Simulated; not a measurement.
Born–Oppenheimer molecular dynamics of CH₆BFN₂O (12 atoms, charge 0, multiplicity 1). It starts from a relaxed structure.

Computed with UKS revPBE/STO-3G.

| Quantity | Value |
| --- | --- |
| ensemble | NVT, Langevin thermostat |
| time step | 0.25 fs |
| steps asked | 169 |
| set temperature | 300 K |
| friction | 1 /fs |
| seed | 928543 |

Frames 0.25 fs apart, positions in Å, forces in eV/Å.

Velocities at 22.5 fs (Å/ps):

```
N -2.37 -1.77 11.17
B 7.08 7.94 -3.81
O 2.07 3.54 -2.40
N -1.40 -8.71 0.72
C 1.10 -2.15 -1.29
F 4.53 -5.81 2.87
H 14.41 14.94 -6.44
H -6.23 -28.03 1.73
H 24.78 -13.91 41.05
H -13.39 -20.53 -20.99
H -34.29 -1.95 -6.90
H -10.29 2.91 -11.17
```

```xyz
12
Properties=species:S:1:pos:R:3:forces:R:3 time_fs=22.5 energy_less_start_eV=0.244 T=412
N -0.574 -1.266 0.759 1.86 1.03 -0.65
B 0.687 -0.526 0.592 -2.39 -0.27 0.03
O 1.816 -0.879 1.344 0.04 0.17 -0.25
N 0.614 0.662 -0.344 0.73 -0.65 0.53
C -0.647 0.809 -1.153 0.42 1.39 2.13
F -1.841 0.719 -0.346 -0.56 -0.05 0.46
H -0.680 -2.047 1.427 -0.21 -0.38 0.32
H -1.450 -0.748 0.456 0.13 0.11 -0.03
H 2.543 -0.221 1.025 0.18 -0.09 0.04
H 1.020 1.538 0.123 -0.73 -0.08 -0.80
H -0.715 -0.026 -1.832 0.26 -1.32 -1.50
H -0.687 1.794 -1.684 0.29 0.14 -0.29
12
Properties=species:S:1:pos:R:3:forces:R:3 time_fs=22.8 energy_less_start_eV=0.243 T=419
N -0.575 -1.265 0.761 2.06 1.25 -0.82
B 0.689 -0.524 0.591 -2.47 -0.38 0.08
O 1.817 -0.878 1.344 0.01 0.12 -0.21
N 0.614 0.660 -0.345 0.60 -0.78 0.36
C -0.647 0.809 -1.153 0.34 1.34 1.96
F -1.840 0.718 -0.346 -0.56 -0.01 0.48
H -0.678 -2.044 1.425 -0.24 -0.61 0.51
H -1.451 -0.753 0.457 0.08 0.16 -0.05
H 2.548 -0.224 1.033 0.17 -0.05 0.00
H 1.016 1.533 0.115 -0.60 0.14 -0.68
H -0.724 -0.028 -1.835 0.31 -1.22 -1.41
H -0.689 1.796 -1.688 0.31 0.04 -0.21
12
Properties=species:S:1:pos:R:3:forces:R:3 time_fs=23.0 energy_less_start_eV=0.243 T=307
N -0.577 -1.264 0.763 2.20 1.46 -0.97
B 0.690 -0.521 0.590 -2.56 -0.49 0.13
O 1.817 -0.878 1.343 0.00 0.12 -0.21
N 0.614 0.659 -0.346 0.49 -0.88 0.22
C -0.647 0.809 -1.153 0.29 1.22 1.72
F -1.839 0.717 -0.345 -0.57 0.02 0.50
H -0.673 -2.042 1.423 -0.28 -0.76 0.64
H -1.454 -0.754 0.458 0.09 0.14 -0.04
H 2.552 -0.226 1.036 0.16 -0.05 -0.01
H 1.013 1.529 0.108 -0.49 0.32 -0.58
H -0.734 -0.032 -1.838 0.37 -1.02 -1.27
H -0.689 1.799 -1.690 0.31 -0.08 -0.14
12
Properties=species:S:1:pos:R:3:forces:R:3 time_fs=23.2 energy_less_start_eV=0.243 T=259
N -0.579 -1.263 0.764 2.25 1.51 -0.98
B 0.691 -0.519 0.589 -2.65 -0.60 0.18
O 1.817 -0.879 1.342 -0.02 0.11 -0.20
N 0.614 0.658 -0.346 0.41 -0.90 0.11
C -0.648 0.809 -1.153 0.28 1.11 1.54
F -1.839 0.717 -0.345 -0.59 0.03 0.52
H -0.666 -2.044 1.423 -0.31 -0.72 0.61
H -1.457 -0.752 0.460 0.16 0.09 0.00
H 2.554 -0.229 1.037 0.17 -0.03 -0.02
H 1.014 1.528 0.102 -0.44 0.41 -0.54
H -0.742 -0.036 -1.842 0.41 -0.81 -1.11
H -0.691 1.803 -1.690 0.32 -0.18 -0.10
12
Properties=species:S:1:pos:R:3:forces:R:3 time_fs=23.5 energy_less_start_eV=0.237 T=245
N -0.579 -1.263 0.765 2.30 1.39 -0.87
B 0.692 -0.517 0.589 -2.76 -0.66 0.18
O 1.816 -0.879 1.341 0.05 0.11 -0.17
N 0.614 0.657 -0.346 0.35 -0.88 0.03
C -0.650 0.810 -1.153 0.29 0.96 1.37
F -1.839 0.717 -0.343 -0.59 0.03 0.51
H -0.662 -2.049 1.425 -0.32 -0.56 0.47
H -1.459 -0.753 0.460 0.18 0.07 0.02
H 2.558 -0.231 1.040 0.14 -0.05 -0.02
H 1.014 1.528 0.096 -0.40 0.44 -0.51
H -0.746 -0.039 -1.848 0.44 -0.61 -0.95
H -0.692 1.807 -1.688 0.32 -0.25 -0.08
12
Properties=species:S:1:pos:R:3:forces:R:3 time_fs=23.8 energy_less_start_eV=0.230 T=194
N -0.579 -1.263 0.766 2.33 1.32 -0.80
B 0.693 -0.516 0.588 -2.81 -0.67 0.19
O 1.815 -0.880 1.340 0.12 0.11 -0.13
N 0.613 0.656 -0.345 0.31 -0.84 -0.03
C -0.652 0.810 -1.152 0.31 0.80 1.22
F -1.840 0.717 -0.342 -0.59 0.02 0.51
H -0.658 -2.053 1.425 -0.33 -0.44 0.37
H -1.459 -0.753 0.456 0.20 0.04 0.06
H 2.563 -0.234 1.047 0.08 -0.07 -0.03
H 1.012 1.531 0.091 -0.38 0.43 -0.49
H -0.749 -0.041 -1.854 0.45 -0.43 -0.79
H -0.691 1.809 -1.685 0.31 -0.27 -0.07
12
Properties=species:S:1:pos:R:3:forces:R:3 time_fs=24.0 energy_less_start_eV=0.223 T=304
N -0.579 -1.262 0.765 2.24 1.29 -0.77
B 0.694 -0.516 0.587 -2.75 -0.68 0.23
O 1.815 -0.881 1.339 0.03 0.01 -0.08
N 0.613 0.656 -0.344 0.16 -0.92 -0.17
C -0.654 0.810 -1.153 0.38 0.65 1.17
F -1.841 0.717 -0.342 -0.59 0.00 0.50
H -0.656 -2.055 1.425 -0.33 -0.36 0.30
H -1.460 -0.752 0.452 0.28 -0.02 0.10
H 2.567 -0.240 1.055 0.13 0.01 -0.08
H 1.011 1.530 0.086 -0.32 0.54 -0.42
H -0.751 -0.042 -1.861 0.46 -0.30 -0.67
H -0.691 1.810 -1.681 0.30 -0.22 -0.10
12
Properties=species:S:1:pos:R:3:forces:R:3 time_fs=24.2 energy_less_start_eV=0.222 T=293
N -0.578 -1.262 0.764 2.15 1.25 -0.74
B 0.694 -0.514 0.586 -2.69 -0.70 0.28
O 1.816 -0.881 1.339 -0.12 -0.12 -0.02
N 0.613 0.656 -0.342 -0.03 -1.09 -0.36
C -0.657 0.809 -1.153 0.49 0.42 1.17
F -1.842 0.718 -0.342 -0.60 -0.02 0.50
H -0.655 -2.056 1.426 -0.32 -0.27 0.22
H -1.462 -0.753 0.447 0.37 -0.07 0.15
H 2.571 -0.247 1.061 0.23 0.14 -0.15
H 1.009 1.529 0.080 -0.22 0.72 -0.32
H -0.755 -0.042 -1.868 0.48 -0.18 -0.54
H -0.689 1.808 -1.675 0.28 -0.08 -0.19
12
Properties=species:S:1:pos:R:3:forces:R:3 time_fs=24.5 energy_less_start_eV=0.222 T=395
N -0.576 -1.262 0.763 2.09 1.20 -0.69
B 0.695 -0.513 0.587 -2.66 -0.69 0.27
O 1.816 -0.880 1.339 -0.26 -0.28 0.08
N 0.613 0.656 -0.341 -0.16 -1.17 -0.47
C -0.660 0.809 -1.153 0.55 0.13 1.13
F -1.843 0.718 -0.342 -0.60 -0.03 0.50
H -0.652 -2.057 1.428 -0.33 -0.19 0.14
H -1.462 -0.755 0.442 0.43 -0.11 0.20
H 2.575 -0.255 1.069 0.34 0.27 -0.23
H 1.008 1.529 0.073 -0.16 0.81 -0.27
H -0.760 -0.044 -1.875 0.50 -0.01 -0.39
H -0.687 1.805 -1.669 0.25 0.07 -0.29
12
Properties=species:S:1:pos:R:3:forces:R:3 time_fs=24.8 energy_less_start_eV=0.220 T=306
N -0.575 -1.261 0.763 2.02 1.14 -0.65
B 0.695 -0.512 0.588 -2.58 -0.66 0.27
O 1.816 -0.879 1.339 -0.35 -0.40 0.16
N 0.613 0.656 -0.340 -0.24 -1.14 -0.57
C -0.661 0.811 -1.153 0.55 -0.16 1.09
F -1.845 0.717 -0.341 -0.58 -0.02 0.48
H -0.649 -2.056 1.430 -0.33 -0.16 0.11
H -1.462 -0.759 0.436 0.47 -0.11 0.22
H 2.582 -0.264 1.076 0.39 0.37 -0.29
H 1.006 1.532 0.067 -0.12 0.82 -0.23
H -0.765 -0.046 -1.881 0.53 0.16 -0.24
H -0.685 1.805 -1.665 0.23 0.17 -0.34
12
Properties=species:S:1:pos:R:3:forces:R:3 time_fs=25.0 energy_less_start_eV=0.218 T=300
N -0.573 -1.261 0.762 1.96 1.17 -0.70
B 0.696 -0.511 0.588 -2.52 -0.64 0.28
O 1.815 -0.879 1.339 -0.31 -0.40 0.17
N 0.612 0.655 -0.339 -0.32 -1.12 -0.68
C -0.662 0.812 -1.155 0.52 -0.37 1.10
F -1.846 0.716 -0.341 -0.53 0.00 0.43
H -0.649 -2.053 1.429 -0.31 -0.25 0.17
H -1.464 -0.767 0.433 0.50 -0.08 0.22
H 2.590 -0.272 1.078 0.31 0.35 -0.29
H 1.002 1.534 0.061 -0.06 0.85 -0.18
H -0.769 -0.047 -1.886 0.55 0.27 -0.16
H -0.683 1.807 -1.665 0.22 0.20 -0.35
12
Properties=species:S:1:pos:R:3:forces:R:3 time_fs=25.2 energy_less_start_eV=0.217 T=301
N -0.570 -1.262 0.763 1.84 1.33 -0.84
B 0.696 -0.510 0.587 -2.51 -0.63 0.29
O 1.815 -0.879 1.339 -0.15 -0.32 0.16
N 0.611 0.654 -0.338 -0.34 -1.04 -0.76
C -0.662 0.814 -1.157 0.49 -0.43 1.09
F -1.846 0.715 -0.341 -0.51 0.02 0.38
H -0.651 -2.048 1.427 -0.29 -0.44 0.33
H -1.466 -0.775 0.431 0.58 -0.06 0.22
H 2.598 -0.277 1.077 0.14 0.25 -0.26
H 0.999 1.536 0.057 -0.03 0.83 -0.17
H -0.769 -0.047 -1.890 0.55 0.34 -0.11
H -0.683 1.811 -1.665 0.22 0.15 -0.33
```

Of the whole run (42 fs, mean temperature of the second half 317 K): A run of 0.042 ps of so small a system gives no equilibrium averages. The friction is so strong that the motion is overdamped, so the time scale means little. Limits of this set-up: minimal basis.

Time of the run: 7.9 min on 1 thread of Arm Neoverse V2, on a shared host, peak memory 0.12 GiB.
